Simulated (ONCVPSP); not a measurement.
# Np (Z = 93): ONCV pseudisation with PBE, scalar-relativistic reference atom.

The input file (ONCVPSP 4.0.1):

```
# ATOM AND REFERENCE CONFIGURATION
# atsym  z   nc   nv     iexc    psfile
  Np 93.00   13    6        4      upf
#
#   n    l    f
    1    0    2.00
    2    0    2.00
    2    1    6.00
    3    0    2.00
    3    1    6.00
    3    2   10.00
    4    0    2.00
    4    1    6.00
    4    2   10.00
    4    3   14.00
    5    0    2.00
    5    1    6.00
    5    2   10.00
    5    3    4.00
    6    0    2.00
    6    1    6.00
    6    2    1.00
    7    0    1.50
    7    1    0.50
#
# PSEUDOPOTENTIAL AND OPTIMIZATION
# lmax
    3
#
#   l,   rc,      ep,       ncon, nbas, qcut
    0    2.65    0.00    3    7    4.30
    1    2.95    0.00    4    7    5.50
    2    3.20    0.00    4    9    5.70
    3    1.90    0.00    4    8   10.70
#
# LOCAL POTENTIAL
# lloc, lpopt,  rc(5),   dvloc0
    3    5    1.90    0.00
#
# VANDERBILT-KLEINMAN-BYLANDER PROJECTORs
# l, nproj, debl
    0    2    2.80
    1    2    3.70
    2    1    2.60
    3    0    1.80
#
# MODEL CORE CHARGE
# icmod, fcfact, rcfact
    3    2.00    1.65
#
# LOG DERIVATIVE ANALYSIS
# epsh1, epsh2, depsh
   -3.00    5.00    0.02
#
# OUTPUT GRID
# rlmax, drl
    6.00    0.01
#
# TEST CONFIGURATIONS
# ncnf
    4
# nvcnf
#   n    l    f
    6
    5    3    4.00
    6    0    2.00
    6    1    6.00
    6    2    1.00
    7    0    2.00
    7    1    0.00
#
    6
    5    3    4.00
    6    0    2.00
    6    1    6.00
    6    2    1.00
    7    0    1.00
    7    1    0.00
#
    6
    5    3    4.00
    6    0    2.00
    6    1    6.00
    6    2    1.00
    7    0    0.00
    7    1    0.00
#
    6
    5    3    3.00
    6    0    2.00
    6    1    6.00
    6    2    2.00
    7    0    1.00
    7    1    0.00
#
```

Command:

```bash
oncvpsp.x < Np.dat > Np.out
```

Output (shortened: citation, most of the input echo, consistency checks and plot data are left out):

```
ONCVPSP  (Optimized Norm-Conservinng Vanderbilt PSeudopotential)
scalar-relativistic version 4.0.1

#   n    l    f        energy (Ha)
    1    0    2.00    -4.3816582E+03
    2    0    2.00    -8.2269937E+02
    2    1    6.00    -6.8032312E+02
    3    0    2.00    -2.0851226E+02
    3    1    6.00    -1.6912117E+02
    3    2   10.00    -1.3566292E+02
    4    0    2.00    -5.3539753E+01
    4    1    6.00    -4.0686675E+01
    4    2   10.00    -2.7992805E+01
    4    3   14.00    -1.4609713E+01
    5    0    2.00    -1.2007291E+01
    5    1    6.00    -8.0149575E+00
    5    2   10.00    -3.8731069E+00
    5    3    4.00    -1.8391125E-01
    6    0    2.00    -1.8633669E+00
    6    1    6.00    -9.0900860E-01
    6    2    1.00    -1.0423210E-01
    7    0    1.50    -1.7516924E-01
    7    1    0.50    -5.4592446E-02

Reference configufation results
  iterations    31
  all-electron total energy (Ha)   -2.87672654D+04

Begin loop to  construct optimized pseudo wave functions
and semi-local pseudopoentials for all angular momenta

Calculating optimized projector #   1

 for l=   0

    Fraction of norm inside rc  0.986446
    Optimizing pswf for qcut=   4.30 a_B^-1,  ecut=   9.22 Ha
    Residual kinetic energy error=  2.32D-06 Ha

    Energy error per electron        Cutoff
         Ha          eV             Ha
         0.01000     0.27211        2.42
         0.00100     0.02721        3.99
         0.00010     0.00272        6.74
         0.00001     0.00027        8.48

Calculating optimized projector #   2

 for l=   0

    Fraction of norm inside rc  0.145589
    Optimizing pswf for qcut=   4.30 a_B^-1,  ecut=   9.22 Ha
    Residual kinetic energy error=  1.05D-05 Ha

    Energy error per electron        Cutoff
         Ha          eV             Ha
         0.01000     0.27211        2.22
         0.00100     0.02721        5.31
         0.00010     0.00272        7.61
         0.00001     0.00027        9.77

Calculating optimized projector #   1

 for l=   1

    Fraction of norm inside rc  0.958876
    Optimizing pswf for qcut=   5.50 a_B^-1,  ecut=  15.10 Ha
    Residual kinetic energy error=  2.51D-08 Ha

    Energy error per electron        Cutoff
         Ha          eV             Ha
         0.01000     0.27211        3.80
         0.00100     0.02721        5.01
         0.00010     0.00272        6.10
         0.00001     0.00027       10.22

Calculating optimized projector #   2

 for l=   1

    Fraction of norm inside rc  0.047265
    Optimizing pswf for qcut=   5.50 a_B^-1,  ecut=  15.10 Ha
    Residual kinetic energy error=  9.31D-09 Ha

    Energy error per electron        Cutoff
         Ha          eV             Ha
         0.01000     0.27211        2.52
         0.00100     0.02721        3.88
         0.00010     0.00272        5.92
         0.00001     0.00027       10.24

Calculating optimized projector #   1

 for l=   2

    Fraction of norm inside rc  0.594000
    Optimizing pswf for qcut=   5.70 a_B^-1,  ecut=  16.24 Ha
    Residual kinetic energy error=  7.01D-10 Ha

    Energy error per electron        Cutoff
         Ha          eV             Ha
         0.01000     0.27211        3.64
         0.00100     0.02721        5.12
         0.00010     0.00272        6.41
         0.00001     0.00027        7.48

Calculating optimized projector #   1

 for l=   3

    Fraction of norm inside rc  0.814919
    Optimizing pswf for qcut=  10.69 a_B^-1,  ecut=  57.13 Ha
    Residual kinetic energy error=  1.76D-08 Ha

    Energy error per electron        Cutoff
         Ha          eV             Ha
         0.01000     0.27211       32.09
         0.00100     0.02721       38.47
         0.00010     0.00272       43.66
         0.00001     0.00027       47.83

Construct Vanderbilt / Kleinmman-Bylander projectors

B matrix Hermiticity error, ll=   0
   1   2    1.7155E-04

  Orthonormal projector coefficients  1.1948E+01  1.3926E+00

B matrix Hermiticity error, ll=   1
   1   2    4.3298E-05

  Orthonormal projector coefficients  9.0152E+00  5.4223E-01

Model core correction analysis
  based on d2Exc/dn_idn_j

d2excae - all-electron derivatives

   -1.523502D-02   -1.594344D-02   -1.256273D-02   -5.197446D-03
   -2.677821D-03   -8.709365D-04
   -1.594321D-02   -2.290615D-02   -1.821915D-02   -4.965886D-03
   -1.508857D-03   -7.370527D-04
   -1.256247D-02   -1.821909D-02   -2.016518D-02   -9.916658D-03
   -3.309212D-03   -8.111110D-04
   -5.197193D-03   -4.965709D-03   -9.916460D-03   -1.687458D-02
   -1.654480D-02   -9.056307D-03
   -2.677335D-03   -1.508557D-03   -3.308289D-03   -1.654267D-02
   -2.330936D-02   -1.642806D-02
   -8.704215D-04   -7.370305D-04   -8.106401D-04   -9.050084D-03
   -1.642267D-02   -2.519049D-02

d2excps - pseudofunction derivatives with no core correction

   -2.961202D-02   -2.683160D-02   -1.939459D-02   -6.207050D-03
   -3.412002D-03   -1.278308D-03
   -2.683176D-02   -3.551211D-02   -1.984758D-02   -5.305895D-03
   -3.013942D-03   -8.775141D-04
   -1.939489D-02   -1.984820D-02   -2.075963D-02   -1.016641D-02
   -3.571920D-03   -8.810904D-04
   -6.206829D-03   -5.305727D-03   -1.016618D-02   -1.696101D-02
   -1.661927D-02   -9.083429D-03
   -3.411612D-03   -3.014891D-03   -3.570974D-03   -1.661717D-02
   -2.350910D-02   -1.644958D-02
   -1.277834D-03   -8.775394D-04   -8.806218D-04   -9.077211D-03
   -1.644420D-02   -2.519620D-02

rms 2nd derivative error    4.441982E-03

rmatch, rhocmatch    1.1731    5.9644

Teter function model core charge with specified parameters

d2excps - pseudofunction derivatives with core correction

   -2.085129D-02   -1.959480D-02   -1.490749D-02   -5.530510D-03
   -2.955814D-03   -1.028473D-03
   -1.959483D-02   -2.150199D-02   -1.512130D-02   -4.621564D-03
   -1.835874D-03   -6.254499D-04
   -1.490746D-02   -1.512123D-02   -1.714316D-02   -9.301304D-03
   -3.367708D-03   -7.302634D-04
   -5.530314D-03   -4.621399D-03   -9.301122D-03   -1.648231D-02
   -1.646334D-02   -9.050014D-03
   -2.955360D-03   -1.835611D-03   -3.366848D-03   -1.646113D-02
   -2.323239D-02   -1.641737D-02
   -1.027965D-03   -6.254140D-04   -7.297876D-04   -9.043782D-03
   -1.641199D-02   -2.518273D-02

rms 2nd derivative error    1.677931E-03

Pseudoatom total energy  -62.046932

Diagnostic tests using Vanderbilt-Kleinman-Bylander pseudopotentials
  1 or more projectors used as specified by nproj input data

   l    rcore       rmatch      e in        delta e   norm test  slope test

   0   2.6623233   2.7431572  -1.8633669   0.0000044   1.0002156   1.0002036
   0   2.6623233   2.7431572  -0.1751692   0.0000056   1.0000395   0.9999616

   1   2.9649983   3.0550221  -0.9090086  -0.0000005   1.0000583   1.0000557
   1   2.9649983   3.0550221  -0.0545924   0.0000006   1.0000144   1.0000102

   2   3.2047798   3.3020839  -0.1042321  -0.0000001   1.0000002   1.0000021

   3   1.9044688   1.9622926  -0.1839113   0.0000002   1.0000006   1.0000009

 Testing for bound ghosts
   n   l    E NL Schr. Eq   E Basis Diag.   E Cutoff

       0                       -3.743672     27.07  WARNING - GHOST(-)
   1   0       -1.863362       -1.863267     27.07
   2   0       -0.175164       -0.168847     27.07

   2   1       -0.909009       -0.908607     25.58
       1                       -0.433314     25.58  WARNING - GHOST(-)
   3   1       -0.054592       -0.033619     25.58

   3   2       -0.104232       -0.103430     33.52

 Testing for highly-localized positive-energy ghosts
       l    <radius>/rc     E Basis Diag.   E Cutoff

       2        0.763633        0.517780     33.52  WARNING - GHOST(+)

Test configuration 0

   n   l     f        eae           eps        diff
   1   0  2.0000-4381.65816365
   2   0  2.0000 -822.69936561
   2   1  6.0000 -680.32312056
   3   0  2.0000 -208.51225833
   3   1  6.0000 -169.12117473
   3   2 10.0000 -135.66292483
   4   0  2.0000  -53.53975288
   4   1  6.0000  -40.68667548
   4   2 10.0000  -27.99280519
   4   3 14.0000  -14.60971348
   5   0  2.0000  -12.00729147
   5   1  6.0000   -8.01495750
   5   2 10.0000   -3.87310693
   5   3  4.0000   -0.18391125   -0.18391106    1.86D-07
   6   0  2.0000   -1.86336685   -1.86336246    4.40D-06
   6   1  6.0000   -0.90900860   -0.90900912   -5.21D-07
   6   2  1.0000   -0.10423210   -0.10423216   -6.13D-08
   7   0  1.5000   -0.17516924   -0.17516366    5.58D-06
   7   1  0.5000   -0.05459245   -0.05459185    5.97D-07

    Total energies and differences
      AE_ref= -2.87672654D+04  AE_tst= -2.87672654D+04  dif=  0.00D+00
      PS_ref= -6.20469324D+01  PS_tst= -6.20469324D+01  dif=  4.12D-13
      PSP excitation error= -4.12D-13

Test configuration 1

   n   l     f        eae           eps        diff
   1   0  2.0000-4381.63090390
   2   0  2.0000 -822.67236553
   2   1  6.0000 -680.29612581
   3   0  2.0000 -208.48534622
   3   1  6.0000 -169.09426325
   3   2 10.0000 -135.63601711
   4   0  2.0000  -53.51278466
   4   1  6.0000  -40.65970604
   4   2 10.0000  -27.96584049
   4   3 14.0000  -14.58276134
   5   0  2.0000  -11.98030873
   5   1  6.0000   -7.98796134
   5   2 10.0000   -3.84608723
   5   3  4.0000   -0.15698419   -0.15692941    5.48D-05
   6   0  2.0000   -1.83585275   -1.83572962    1.23D-04
   6   1  6.0000   -0.88170864   -0.88194658   -2.38D-04
   6   2  1.0000   -0.08316940   -0.08324493   -7.55D-05
   7   0  2.0000   -0.15818048   -0.15813175    4.87D-05

    Total energies and differences
      AE_ref= -2.87672654D+04  AE_tst= -2.87673246D+04  dif= -5.92D-02
      PS_ref= -6.20469324D+01  PS_tst= -6.21061190D+01  dif= -5.92D-02
      PSP excitation error=  1.42D-05

Test configuration 2

   n   l     f        eae           eps        diff
   1   0  2.0000-4381.85835401
   2   0  2.0000 -822.89883156
   2   1  6.0000 -680.52260873
   3   0  2.0000 -208.71143963
   3   1  6.0000 -169.32035813
   3   2 10.0000 -135.86209176
   4   0  2.0000  -53.73897273
   4   1  6.0000  -40.88589507
   4   2 10.0000  -28.19201030
   4   3 14.0000  -14.80889190
   5   0  2.0000  -12.20643579
   5   1  6.0000   -8.21412861
   5   2 10.0000   -4.07228934
   5   3  4.0000   -0.38282023   -0.38292887   -1.09D-04
   6   0  2.0000   -2.06291739   -2.06316703   -2.50D-04
   6   1  6.0000   -1.10859206   -1.10837337    2.19D-04
   6   2  1.0000   -0.29015956   -0.29001787    1.42D-04
   7   0  1.0000   -0.34711395   -0.34717064   -5.67D-05

    Total energies and differences
      AE_ref= -2.87672654D+04  AE_tst= -2.87670741D+04  dif=  1.91D-01
      PS_ref= -6.20469324D+01  PS_tst= -6.18554610D+01  dif=  1.91D-01
      PSP excitation error= -1.23D-04

Test configuration 3

   n   l     f        eae           eps        diff
   1   0  2.0000-4382.12256016
   2   0  2.0000 -823.16167157
   2   1  6.0000 -680.78547106
   3   0  2.0000 -208.97361063
   3   1  6.0000 -169.58252759
   3   2 10.0000 -136.12425384
   4   0  2.0000  -54.00122133
   4   1  6.0000  -41.14813707
   4   2 10.0000  -28.45422147
   4   3 14.0000  -15.07103630
   5   0  2.0000  -12.46844415
   5   1  6.0000   -8.47615706
   5   2 10.0000   -4.33432583
   5   3  4.0000   -0.64332015   -0.64374797   -4.28D-04
   6   0  2.0000   -2.32545404   -2.32632045   -8.66D-04
   6   1  6.0000   -1.36909392   -1.36838952    7.04D-04
   6   2  1.0000   -0.52595342   -0.52570101    2.52D-04

    Total energies and differences
      AE_ref= -2.87672654D+04  AE_tst= -2.87666238D+04  dif=  6.42D-01
      PS_ref= -6.20469324D+01  PS_tst= -6.14046819D+01  dif=  6.42D-01
      PSP excitation error= -5.67D-04

Test configuration 4

   n   l     f        eae           eps        diff
   1   0  2.0000-4382.02641620
   2   0  2.0000 -823.07577133
   2   1  6.0000 -680.69883009
   3   0  2.0000 -208.90127657
   3   1  6.0000 -169.51015927
   3   2 10.0000 -136.05118136
   4   0  2.0000  -53.92647821
   4   1  6.0000  -41.07288958
   4   2 10.0000  -28.37892490
   4   3 14.0000  -14.99719315
   5   0  2.0000  -12.38985320
   5   1  6.0000   -8.39299424
   5   2 10.0000   -4.24102097
   5   3  3.0000   -0.50647415   -0.49539469    1.11D-02
   6   0  2.0000   -2.17408377   -2.17914021   -5.06D-03
   6   1  6.0000   -1.19257373   -1.19243440    1.39D-04
   6   2  2.0000   -0.32840880   -0.32676662    1.64D-03
   7   0  1.0000   -0.36778102   -0.36775589    2.51D-05

    Total energies and differences
      AE_ref= -2.87672654D+04  AE_tst= -2.87669376D+04  dif=  3.28D-01
      PS_ref= -6.20469324D+01  PS_tst= -6.17244591D+01  dif=  3.22D-01
      PSP excitation error=  5.37D-03
```

Note: ghosts flagged at negative energy: s at -101.9 eV, p at -11.8 eV; GHOST(+) flagged for d at 14.1 eV. A true bound ghost makes a file unfit for plane-wave use.

The run took about 4.9 s on one core of a shared server CPU.
